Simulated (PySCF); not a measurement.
C$_{4}$H$_{12}$InN (SMILES CC(C)(C)[NH][InH2]), singlet, geometry from GFN2-xTB (such geometries of metal compounds can be far from the true shape) (core potentials on In); DF-PBE/def2-SVP in PySCF.

PySCF was given this input:
```python
from pyscf import gto, scf, dft

mol = gto.M(
    atom='''
In    0.06486858    0.13215336    1.38255029
H    -1.54920281    0.34384959    1.91885801
H     1.29642679    0.15918696    2.58123066
N     0.73747459    0.19131284   -0.52646452
C    -0.04867631   -0.15350304   -1.69586478
C    -0.07325489   -1.67007359   -1.93135855
C    -1.47259653    0.35094453   -1.47054705
C     0.55845677    0.54230855   -2.92326115
H     1.68088978   -0.17730769   -0.61737581
H    -0.48038868   -2.16874394   -1.04654254
H    -0.69051124   -1.91986139   -2.79145690
H     0.93510847   -2.04349435   -2.10634039
H    -2.06959259    0.25233002   -2.37370055
H    -1.43754285    1.40014155   -1.17260371
H    -1.93913753   -0.22438725   -0.66592114
H    -0.02923661    0.33170815   -3.81328128
H     0.58163908    1.61699186   -2.75872882
H     1.57709175    0.19682326   -3.08766106
''',
    basis='def2-svp',
    ecp={'In': 'def2-svp'},
    verbose=4,
    max_memory=1800,
)

mf = dft.RKS(mol)
mf.xc = 'pbe'
mf = mf.density_fit(auxbasis='def2-universal-jkfit')
mf.kernel()
```

It wrote (shortened):

```
PySCF version 2.14.0

[INPUT] verbose = 4
[INPUT] num. atoms = 18
[INPUT] num. electrons = 64
[INPUT] charge = 0
[INPUT] spin (= nelec alpha-beta = 2S) = 0
[INPUT] symmetry False subgroup None
[INPUT] Mole.unit = angstrom
[INPUT] Symbol           X                Y                Z      unit          X                Y                Z       unit  Magmom
[INPUT]  1 In     0.064868580000   0.132153360000   1.382550290000 AA    0.122583850289   0.249733656841   2.612641401538 Bohr   0.0
[INPUT]  2 H     -1.549202810000   0.343849590000   1.918858010000 AA   -2.927569022307   0.649781553144   3.626116110828 Bohr   0.0
[INPUT]  3 H      1.296426790000   0.159186960000   2.581230660000 AA    2.449891573649   0.300819757002   4.877819011730 Bohr   0.0
[INPUT]  4 N      0.737474590000   0.191312840000  -0.526464520000 AA    1.393624998926   0.361528871713  -0.994873757101 Bohr   0.0
[INPUT]  5 C     -0.048676310000  -0.153503040000  -1.695864780000 AA   -0.091984894654  -0.290078704888  -3.204719978496 Bohr   0.0
[INPUT]  6 C     -0.073254890000  -1.670073590000  -1.931358550000 AA   -0.138431679385  -3.155981692969  -3.649738707837 Bohr   0.0
[INPUT]  7 C     -1.472596530000   0.350944530000  -1.470547050000 AA   -2.782804133685   0.663189046614  -2.778931177787 Bohr   0.0
[INPUT]  8 C      0.558456770000   0.542308550000  -2.923261150000 AA    1.055330347709   1.024814634510  -5.524162964081 Bohr   0.0
[INPUT]  9 H      1.680889780000  -0.177307690000  -0.617375810000 AA    3.176421329780  -0.335062973879  -1.166671196832 Bohr   0.0
[INPUT] 10 H     -0.480388680000  -2.168743940000  -1.046542540000 AA   -0.907803038541  -4.098332080910  -1.977678778307 Bohr   0.0
[INPUT] 11 H     -0.690511240000  -1.919861390000  -2.791456900000 AA   -1.304877129534  -3.628012224227  -5.275089029527 Bohr   0.0
[INPUT] 12 H      0.935108470000  -2.043494350000  -2.106340390000 AA    1.767098905061  -3.861644658596  -3.980406462210 Bohr   0.0
[INPUT] 13 H     -2.069592590000   0.252330020000  -2.373700550000 AA   -3.910963184529   0.476834630806  -4.485643941229 Bohr   0.0
[INPUT] 14 H     -1.437542850000   1.400141550000  -1.172603710000 AA   -2.716562278827   2.645884065124  -2.215899864549 Bohr   0.0
[INPUT] 15 H     -1.939137530000  -0.224387250000  -0.665921140000 AA   -3.664438849566  -0.424030448344  -1.258408575158 Bohr   0.0
[INPUT] 16 H     -0.029236610000   0.331708150000  -3.813281280000 AA   -0.055249185711   0.626837556786  -7.206057255131 Bohr   0.0
[INPUT] 17 H      0.581639080000   1.616991860000  -2.758728820000 AA    1.099138564544   3.055671761051  -5.213241921745 Bohr   0.0
[INPUT] 18 H      1.577091750000   0.196823260000  -3.087661060000 AA    2.980271480811   0.371942056344  -5.834833768884 Bohr   0.0

nuclear repulsion = 356.469030910253
number of shells = 76
number of NR pGTOs = 265
number of NR cGTOs = 156
basis = def2-svp
ecp = {'In': 'def2-svp'}

******** <class 'pyscf.df.df_jk.DFRKS'> ********
method = DFRKS
initial guess = minao
damping factor = 0
level_shift factor = 0
DIIS = <class 'pyscf.scf.diis.CDIIS'>
diis_start_cycle = 1
diis_space = 8
diis_damp = 0
SCF conv_tol = 1e-09
SCF conv_tol_grad = None
SCF max_cycles = 50
direct_scf = False
XC library pyscf.dft.libxc version 7.1.2
    S. Lehtola, C. Steigemann, M. J. T. Oliveira, and M. A. L. Marques,  SoftwareX 7, 1–5 (2018)
XC functionals = pbe
    J. P. Perdew, K. Burke, and M. Ernzerhof,  Phys. Rev. Lett. 77, 3865 (1996)
    J. P. Perdew, K. Burke, and M. Ernzerhof,  Phys. Rev. Lett. 78, 1396 (1997)
    J. P. Perdew, K. Burke, and M. Ernzerhof,  Phys. Rev. Lett. 77, 3865 (1996)
    J. P. Perdew, K. Burke, and M. Ernzerhof,  Phys. Rev. Lett. 78, 1396 (1997)
radial grids:
    Treutler-Ahlrichs [JCP 102, 346 (1995); DOI:10.1063/1.469408] (M4) radial grids

becke partition: Becke, JCP 88, 2547 (1988); DOI:10.1063/1.454033
pruning grids: <function nwchem_prune>
grids dens level: 3
symmetrized grids: False
atomic radii adjust function: <function treutler_atomic_radii_adjust>
small_rho_cutoff = 0
Set gradient conv threshold to 3.16228e-05
Initial guess from minao.
tot grids = 209944
init E= -383.227419227648
  HOMO = -0.569497719867835  LUMO = -0.543948238918585  gap/eV = 0.69524
cycle= 1 E= -402.289817306228  delta_E= -19.1  |g|= 2.44  |ddm|= 13.2
  HOMO = 0.0106885801754714  LUMO = 0.0192603481014263  gap/eV = 0.23325
cycle= 2 E= -345.46011711303  delta_E= 56.8  |g|= 8.36  |ddm|= 65.8
  HOMO = -0.165661567685688  LUMO = -0.163113933417939  gap/eV = 0.06932
cycle= 3 E= -400.826592014881  delta_E= -55.4  |g|= 2.53  |ddm|= 65.7
  HOMO = -0.241225637067346  LUMO = -0.101066826535662  gap/eV = 3.81392
cycle= 4 E= -403.891888138407  delta_E= -3.07  |g|= 0.784  |ddm|= 3.98
  HOMO = -0.152869213942761  LUMO = -0.0515053774605274  gap/eV = 2.75825
cycle= 5 E= -403.946107745066  delta_E= -0.0542  |g|= 0.614  |ddm|= 1.67
  HOMO = -0.230514771273035  LUMO = -0.0775391929773281  gap/eV = 4.16268
cycle= 6 E= -404.007430250258  delta_E= -0.0613  |g|= 0.399  |ddm|= 1.02
  HOMO = -0.186260222920872  LUMO = -0.0714876491724237  gap/eV = 3.12312
cycle= 7 E= -404.041003671455  delta_E= -0.0336  |g|= 0.131  |ddm|= 0.482
  HOMO = -0.19598509447386  LUMO = -0.0695289859222505  gap/eV = 3.44105
cycle= 8 E= -404.045675897525  delta_E= -0.00467  |g|= 0.031  |ddm|= 0.156
  HOMO = -0.19346484786249  LUMO = -0.0679739999505724  gap/eV = 3.41478
cycle= 9 E= -404.04590953368  delta_E= -0.000234  |g|= 0.0073  |ddm|= 0.0438
  HOMO = -0.193219557024575  LUMO = -0.0679722392572391  gap/eV = 3.40815
cycle= 10 E= -404.045922595868  delta_E= -1.31e-05  |g|= 0.00241  |ddm|= 0.0108
  HOMO = -0.193271455778492  LUMO = -0.067817777120327  gap/eV = 3.41377
cycle= 11 E= -404.045924488834  delta_E= -1.89e-06  |g|= 0.000922  |ddm|= 0.00445
  HOMO = -0.193286877840041  LUMO = -0.0677886576362976  gap/eV = 3.41498
cycle= 12 E= -404.045924700056  delta_E= -2.11e-07  |g|= 0.000303  |ddm|= 0.00129
  HOMO = -0.193279915468855  LUMO = -0.06779147190157  gap/eV = 3.41471
cycle= 13 E= -404.045924724925  delta_E= -2.49e-08  |g|= 9.04e-05  |ddm|= 0.000449
  HOMO = -0.193274271846983  LUMO = -0.0677952433301829  gap/eV = 3.41446
cycle= 14 E= -404.045924727775  delta_E= -2.85e-09  |g|= 1.91e-05  |ddm|= 0.000156
  HOMO = -0.193275421344705  LUMO = -0.0677955327835207  gap/eV = 3.41448
cycle= 15 E= -404.045924727853  delta_E= -7.74e-11  |g|= 8.78e-06  |ddm|= 3.25e-05
  HOMO = -0.193275078780774  LUMO = -0.067795952384639  gap/eV = 3.41446
Extra cycle  E= -404.045924727823  delta_E= 2.98e-11  |g|= 1.37e-05  |ddm|= 2.81e-05
converged SCF energy = -404.045924727823
```
